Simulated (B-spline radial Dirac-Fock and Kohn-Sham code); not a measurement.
## Auger decay of the 1s hole in Pa⁷⁺

System: the Pa⁷⁺ ion in the configuration [Xe] 4f14 5d10 6s2 6p4.

Model: a relativistic independent-particle model: LDA orbitals of the hole state, radiative multipoles to third order, Auger rates from the Coulomb interaction with a continuum orbital, Dirac-Fock energies. Program: a radial finite-basis atomic code. Kinetic energies are configuration averages from the vacuum level; the two-hole energies are estimated from single-hole states. The rates lack the Breit term, which in heavy atoms raises K-L1L1 and K-L1L2.

```csv
transition,kinetic energy (eV),width (meV),share (%)
K-L1L1,69952.8,197,9.8
K-L1L2,70758.7,311,15.4
K-L2L2,71461.4,21.4,1.1
K-L1L3,74377.4,176,8.7
K-L2L3,75115.2,388,19.2
K-L3L3,78727.3,126,6.3
K-L1M1,85884.7,80.7,4.0
K-L1M2,86228.0,72.5,3.6
K-L2M1,86673.9,51.2,2.5
K-L1M3,87075.6,43.2,2.1
K-L2M3,87869.5,80.3,4.0
K-L1N1,89930.2,21.3,1.1
K-L1N2,90089.7,19.1,0.9
K-L3M1,90261.9,28.0,1.4
K-L1N3,90313.1,11.4,0.6
K-L3M2,90610.1,69.4,3.4
K-L2N1,90728.7,12.8,0.6
K-L2N3,91112.6,20.3,1.0
K-L3M3,91461.6,52.7,2.6
K-L3M4,92011.1,13.0,0.6
K-L3N2,94473.0,17.3,0.9
K-L3N3,94697.2,13.4,0.7
K-M1M2,102024.3,12.1,0.6
K-M2M3,103209.6,14.6,0.7
```

The listed channels hold 92 % of the non-radiative rate. Summed by principal shells, of 2.02 eV in all: KLL 60.4 %, KLM 26.2 %, KLN 6.8 %, KMM 2.7 %, KLO 1.6 %, KMN 1.4 %.

Values without a named source are computed, but for edge energies of neutral atoms, which are taken from tables.
